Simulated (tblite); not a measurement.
Species: C6H8Si.
Atom-mapped SMILES: `[CH:1]#[C:2][SiH:3]1[CH2:4][CH:5]=[CH:6][CH2:7]1` (hydrogens: H8 on C1; H9 on Si3; H10, H11 on C4; H12 on C5; H13 on C6; H14, H15 on C7)

Computed with GFN2-xTB (tblite), gas phase: L-BFGS steps from a force-field or distance-geometry start until the largest atomic force falls under 0.01 eV/Å.

Step 18: E = -504.3437 eV
```
atom  x, y, z in Å  |  force x, y, z in eV/Å
C1      3.0372   -0.6907    0.2025    0.044  -0.010   0.021
C2      2.0208   -0.4424   -0.3896    0.008   0.001   0.034
Si3     0.3677   -0.0405   -1.1166   -0.024  -0.042   0.002
C4     -0.9356   -1.1821   -0.3148   -0.051  -0.023   0.063
C5     -1.3284   -0.4131    0.9136    0.010   0.005   0.041
C6     -1.0328    0.8756    0.9637   -0.012   0.035   0.012
C7     -0.3306    1.4873   -0.2141   -0.016   0.038   0.041
H8      3.9329   -0.9094    0.7102    0.022  -0.006  -0.038
H9      0.4233   -0.0028   -2.5756   -0.030   0.014  -0.070
H10    -0.5875   -2.1806   -0.0562    0.056  -0.016   0.013
H11    -1.8131   -1.3170   -0.9506   -0.004  -0.011  -0.039
H12    -1.8361   -0.9274    1.7182   -0.020   0.010  -0.054
H13    -1.2819    1.5037    1.8081   -0.025  -0.016  -0.038
H14     0.4138    2.2151    0.1031    0.047   0.006   0.040
H15    -1.0540    2.0322   -0.8240   -0.005   0.014  -0.029
```

Step 19: E = -504.3447 eV
```
atom  x, y, z in Å  |  force x, y, z in eV/Å
C1      3.0400   -0.6913    0.1976    0.027  -0.007   0.017
C2      2.0250   -0.4436   -0.3971   -0.010   0.003   0.039
Si3     0.3684   -0.0423   -1.1165   -0.041  -0.015   0.022
C4     -0.9355   -1.1822   -0.3117   -0.040  -0.023   0.058
C5     -1.3321   -0.4121    0.9163    0.016   0.021   0.004
C6     -1.0379    0.8777    0.9646   -0.001  -0.008  -0.003
C7     -0.3296    1.4867   -0.2124   -0.021   0.030   0.052
H8      3.9334   -0.9094    0.7081    0.050  -0.011  -0.030
H9      0.4242   -0.0003   -2.5759   -0.037   0.009  -0.062
H10    -0.5827   -2.1796   -0.0529    0.034  -0.004   0.017
H11    -1.8106   -1.3196   -0.9516    0.009  -0.012  -0.009
H12    -1.8434   -0.9264    1.7194   -0.008   0.021  -0.068
H13    -1.2909    1.5063    1.8080   -0.016  -0.018  -0.055
H14     0.4181    2.2111    0.1073    0.019  -0.001   0.030
H15    -1.0507    2.0331   -0.8250    0.017   0.013  -0.011
```

Step 20: E = -504.3455 eV
```
atom  x, y, z in Å  |  force x, y, z in eV/Å
C1      3.0426   -0.6917    0.1942    0.006  -0.003   0.008
C2      2.0280   -0.4445   -0.4015   -0.024   0.004   0.041
Si3     0.3681   -0.0440   -1.1162   -0.038   0.013   0.025
C4     -0.9362   -1.1827   -0.3083   -0.009  -0.018   0.026
C5     -1.3347   -0.4111    0.9184    0.013   0.023  -0.032
C6     -1.0418    0.8794    0.9652    0.007  -0.035  -0.019
C7     -0.3292    1.4867   -0.2103   -0.010   0.013   0.035
H8      3.9350   -0.9097    0.7057    0.064  -0.014  -0.026
H9      0.4239    0.0017   -2.5774   -0.042   0.005  -0.028
H10    -0.5782   -2.1789   -0.0502    0.009   0.005   0.024
H11    -1.8085   -1.3220   -0.9526    0.017  -0.015   0.021
H12    -1.8493   -0.9253    1.7192   -0.007   0.024  -0.058
H13    -1.2981    1.5081    1.8072   -0.013  -0.008  -0.050
H14     0.4218    2.2080    0.1109   -0.008  -0.007   0.023
H15    -1.0479    2.0340   -0.8261    0.035   0.013   0.008
```

Step 21: E = -504.3462 eV
```
atom  x, y, z in Å  |  force x, y, z in eV/Å
C1      3.0446   -0.6922    0.1922   -0.010   0.000  -0.001
C2      2.0296   -0.4450   -0.4034   -0.031   0.004   0.043
Si3     0.3672   -0.0451   -1.1158   -0.018   0.029   0.017
C4     -0.9368   -1.1834   -0.3055    0.026  -0.010  -0.014
C5     -1.3364   -0.4103    0.9195    0.004   0.012  -0.052
C6     -1.0444    0.8803    0.9654    0.010  -0.037  -0.028
C7     -0.3291    1.4870   -0.2082    0.010  -0.005   0.004
H8      3.9374   -0.9101    0.7033    0.058  -0.012  -0.031
H9      0.4227    0.0033   -2.5792   -0.045   0.001   0.015
H10    -0.5748   -2.1784   -0.0479   -0.007   0.008   0.032
H11    -1.8068   -1.3240   -0.9531    0.015  -0.020   0.040
H12    -1.8536   -0.9241    1.7179   -0.014   0.018  -0.036
H13    -1.3034    1.5092    1.8057   -0.016   0.004  -0.033
H14     0.4244    2.2058    0.1140   -0.023  -0.008   0.020
H15    -1.0451    2.0350   -0.8268    0.040   0.016   0.022
```

Problem. Estimate the geometry and energy of step 22. (The exact step hangs on the optimiser's Hessian estimate; all steps are aligned on step 21, rigid shifts and turns removed.)

Solution. E = -504.3469 eV, largest force 0.077 eV/Å
```
atom  x, y, z in Å  |  force x, y, z in eV/Å
C1      3.0468   -0.6927    0.1901   -0.017   0.002  -0.007
C2      2.0307   -0.4455   -0.4043   -0.032   0.003   0.045
Si3     0.3660   -0.0456   -1.1152    0.017   0.034   0.003
C4     -0.9369   -1.1843   -0.3027    0.057  -0.001  -0.052
C5     -1.3382   -0.4094    0.9198   -0.008  -0.007  -0.058
C6     -1.0470    0.8809    0.9653    0.010  -0.023  -0.031
C7     -0.3288    1.4872   -0.2058    0.032  -0.019  -0.030
H8      3.9411   -0.9108    0.7000    0.034  -0.006  -0.043
H9      0.4204    0.0049   -2.5810   -0.047  -0.003   0.060
H10    -0.5713   -2.1778   -0.0449   -0.017   0.005   0.039
H11    -1.8046   -1.3268   -0.9527    0.006  -0.026   0.048
H12    -1.8585   -0.9224    1.7157   -0.024   0.009  -0.011
H13    -1.3093    1.5103    1.8033   -0.018   0.014  -0.015
H14     0.4266    2.2033    0.1176   -0.027  -0.005   0.021
H15    -1.0414    2.0365   -0.8271    0.036   0.022   0.031
```

The energy changes by -0.0008 eV. The first-order estimate −F·Δx gives -0.0010 eV and the mean of the old and new forces, exact on a quadratic surface, -0.0008 eV. The step makes an angle of 66° with the force vector and moves no atom by more than 0.006 Å.

What follows is the cost of the whole relaxation. On one thread of an Arm Neoverse V2, no GPU, on a shared host, this took 0.4 s wall.
